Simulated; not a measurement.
Values are calculated unless marked as measured or tabulated.
Spin polarisation of the 7p3 shell in Mc. Start: [Rn] 5f14 6d10 7s2 7p(up 1.5, down 1.5); electrons of 7p are moved from spin down to spin up, other shells keep equal spins. Level of theory: scalar-relativistic Kohn-Sham, LDA (Slater exchange, Perdew-Wang correlation), spin-polarised, spherical densities, point nucleus (a radial shooting solver on a logarithmic mesh with Libxc functionals).

| moment (Bohr magnetons) | E - E(0) (eV) | e(7p up) (eV) | e(7p down) (eV) | 7s down minus up (eV) | 6d down minus up (eV) |
|---|---|---|---|---|---|
| 0 | 0.000 | -4.432 | -4.432 | 0.000 | 0.000 |
| 0.75 | -0.062 | -4.584 | -4.254 | 0.226 | 0.085 |
| 1.5 | -0.249 | -4.713 | -4.044 | 0.454 | 0.169 |
| 2.25 | -0.565 | -4.817 | -3.799 | 0.685 | 0.254 |
| 3 | -1.014 | -4.894 | -3.501 | 0.919 | 0.339 |

At moment 3 the spin-polarisation energy is -1.014 eV and the 7p exchange splitting 1.392 eV, that is 0.464 eV per Bohr magneton; E = -I m^2/4 would give I = 0.451 eV.

Timing: 5 timed runs behind this took 0.4 to 0.43 s of wall time each (median 0.41 s), on one thread (processor not recorded).
